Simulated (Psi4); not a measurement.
C3H12AlN, charge +1, doublet, geometry from GFN2-xTB (such geometries of metal compounds can be far from the true shape) (a state made from the parent by changing its charge; the spin is typed, not shown lowest); CCSD/STO-3G in Psi4.

Psi4 was given this input:
```
memory 2 GB

molecule mol {
1 2
  Al    0.712480    1.090169    0.916447
  H     2.259694    0.825679    0.692636
  H     0.184205    2.474168    0.331014
  H     0.201268    0.753315    2.379016
  C     0.260725    0.005916   -1.576641
  N    -0.164116   -0.306283   -0.213466
  C    -1.595996   -0.059358   -0.055509
  C     0.192719   -1.671939    0.163492
  H    -0.301767   -0.568991   -2.316603
  H     1.324605   -0.210970   -1.693265
  H     0.100699    1.073034   -1.772696
  H    -1.909524   -0.324667    0.956317
  H    -2.186610   -0.635253   -0.772432
  H    -1.801596    1.006158   -0.214228
  H    -0.304546   -2.406199   -0.474987
  H     1.272659   -1.807027    0.077681
  H    -0.097205   -1.855185    1.199950
}

set basis sto-3g
set reference uhf

energy('ccsd')
print_variables()
```

It wrote (shortened):

```
   => Loading Basis Set <=

    Name: STO-3G
    Role: ORBITAL
    Keyword: BASIS

         ---------------------------------------------------------
                                   SCF
               by Justin Turney, Rob Parrish, Andy Simmonett
                          and Daniel G. A. Smith
                              UHF Reference
         ---------------------------------------------------------

  ==> Geometry <==

    Molecular point group: c1
    Full point group: C1

    Geometry (in Angstrom), charge = 1, multiplicity = 2:

       Center              X                  Y                   Z               Mass
    ------------   -----------------  -----------------  -----------------  -----------------
         AL           0.690621852611     1.059500447013     0.888450379203    26.981538530000
         H            2.237835852611     0.795010447013     0.664639379203     1.007825032230
         H            0.162346852611     2.443499447013     0.303017379203     1.007825032230
         H            0.179409852611     0.722646447013     2.351019379203     1.007825032230
         C            0.238866852611    -0.024752552987    -1.604637620797    12.000000000000
         N           -0.185974147389    -0.336951552987    -0.241462620797    14.003074004430
         C           -1.617854147389    -0.090026552987    -0.083505620797    12.000000000000
         C            0.170860852611    -1.702607552987     0.135495379203    12.000000000000
         H           -0.323625147389    -0.599659552987    -2.344599620797     1.007825032230
         H            1.302746852611    -0.241638552987    -1.721261620797     1.007825032230
         H            0.078840852611     1.042365447013    -1.800692620797     1.007825032230
         H           -1.931382147389    -0.355335552987     0.928320379203     1.007825032230
         H           -2.208468147389    -0.665921552987    -0.800428620797     1.007825032230
         H           -1.823454147389     0.975489447013    -0.242224620797     1.007825032230
         H           -0.326404147389    -2.436867552987    -0.502983620797     1.007825032230
         H            1.250800852611    -1.837695552987     0.049684379203     1.007825032230
         H           -0.119063147389    -1.885853552987     1.171953379203     1.007825032230

  Running in c1 symmetry.

  Rotational constants: A =      0.15375  B =      0.09588  C =      0.09565 [cm^-1]
  Rotational constants: A =   4609.33430  B =   2874.45600  C =   2867.36647 [MHz]
  Nuclear repulsion =  255.783080100241023

  Charge       = 1
  Multiplicity = 2
  Electrons    = 49
  Nalpha       = 25
  Nbeta        = 24

  ==> Algorithm <==

  SCF Algorithm Type is PK.
  DIIS enabled.
  MOM disabled.
  Fractional occupation disabled.
  Guess Type is SAD.
  Energy threshold   = 1.00e-08
  Density threshold  = 1.00e-08
  Integral threshold = 1.00e-12

  ==> Primary Basis <==

  Basis Set: STO-3G
    Blend: STO-3G
    Number of shells: 29
    Number of basis functions: 41
    Number of Cartesian functions: 41
    Spherical Harmonics?: true
    Max angular momentum: 1

  ==> Integral Setup <==

  Using in-core PK algorithm.
   Calculation information:
      Number of atoms:                  17
      Number of AO shells:              29
      Number of primitives:             87
      Number of atomic orbitals:        41
      Number of basis functions:        41

      Integral cutoff                 1.00e-12
      Number of threads:                 1

  Performing in-core PK
  Using 742182 doubles for integral storage.
  We computed 89150 shell quartets total.
  Whereas there are 94830 unique shell quartets.

  ==> DiskJK: Disk-Based J/K Matrices <==

    J tasked:                  Yes
    K tasked:                  Yes
    wK tasked:                  No
    Schwarz Cutoff:          1E-12

  Minimum eigenvalue in the overlap matrix is 2.1677485429E-01.
  Reciprocal condition number of the overlap matrix is 8.3001079233E-02.
[...]
  @UHF Final Energy:  -411.70881859183686
    Total Energy =                       -411.7088185918368595
[...]
    22        -0.341905664394565    1.590e-07    0.020052    0.000000    0.000000    0.000000
    23        -0.341905663460743    1.581e-07    0.020052    0.000000    0.000000    0.000000
    24        -0.341905662899542    1.576e-07    0.020052    0.000000    0.000000    0.000000
    25        -0.341905662846471    1.565e-07    0.020052    0.000000    0.000000    0.000000
    26        -0.341905662869986    1.510e-07    0.020052    0.000000    0.000000    0.000000
    27        -0.341905659689545    1.319e-07    0.020052    0.000000    0.000000    0.000000
    28        -0.341905659649279    9.723e-08    0.020052    0.000000    0.000000    0.000000

    Iterations converged.

    Largest TIA Amplitudes:
             13   0         0.0222263131
             22   0         0.0158626897
             23   1         0.0142378079
             16   0         0.0095444409
             14   1         0.0087673998
             22   3         0.0081769779
             14   0         0.0075622287
             23   2        -0.0068649480
             24   6         0.0067746972
             22   5         0.0062372724

    Largest Tia Amplitudes:
             22   0         0.1081779263
             21   0         0.0685304330
             22   1        -0.0186201542
             22   2        -0.0149378469
             21   2        -0.0134308803
             23   6        -0.0095670156
             13   1         0.0091620646
             22   3        -0.0079219707
             22  11        -0.0064204026
             13   0         0.0058995805

    Largest TIJAB Amplitudes:
     23  15   4   0         0.0050274589
     23  15   4   1        -0.0047071411
     24  13   6   0        -0.0046276914
     23  21  13   0        -0.0043096732
     23  15  10   4        -0.0042542798
      8   7   6   1        -0.0040572910
     23  20  12   0         0.0040032439
     21  14  13   2         0.0039861463
     21  17  10   2         0.0038963382
     23  20  12   1        -0.0038210746

    Largest Tijab Amplitudes:
     23  21   6   0        -0.0186745215
     23  21   4   0        -0.0102936696
     23  22   6   0        -0.0092747414
     23  13   6   0        -0.0080690858
     22  15   4   1         0.0078064737
     23  21   8   0        -0.0072610329
     22  14   5   1        -0.0071192622
     22  21   5   0        -0.0062695368
     22  19  13   1         0.0062576109
     22  20  14   1        -0.0060504682

    Largest TIjAb Amplitudes:
     24  23   0   0        -0.0665882793
     24  23   3   0        -0.0629630429
     24  23   5   0        -0.0466236925
     22  21   0   0        -0.0432974581
     24  23   0   2        -0.0415369213
     22  22   0   0        -0.0401497598
     24  23   6   6        -0.0376364811
     24  21   6   0        -0.0341020948
     22  23   6   0        -0.0336968532
     24  23   3   2        -0.0325392970

    SCF energy       (wfn)                    = -411.708818591836859
    Reference energy (file100)                = -411.708818591837371

    Opposite-spin MP2 correlation energy      =   -0.227348276383031
    Same-spin MP2 correlation energy          =   -0.030301871113809
    Singles MP2 correlation energy            =   -0.000000000000000
    MP2 correlation energy                    =   -0.257650147496840
      * MP2 total energy                      = -411.966468739334232

    Opposite-spin CCSD correlation energy     =   -0.315585566346314
    Same-spin CCSD correlation energy         =   -0.026320093302965
    Singles CCSD correlation energy           =   -0.000000000000000
    CCSD correlation energy                   =   -0.341905659649279
      * CCSD total energy                     = -412.050724251486656

  Variable Map:
  ----------------------------------------------------------------------------
[...]
  Array Variable Map:
  ----------------------------------------------------------------------------
[...]
[...]
```
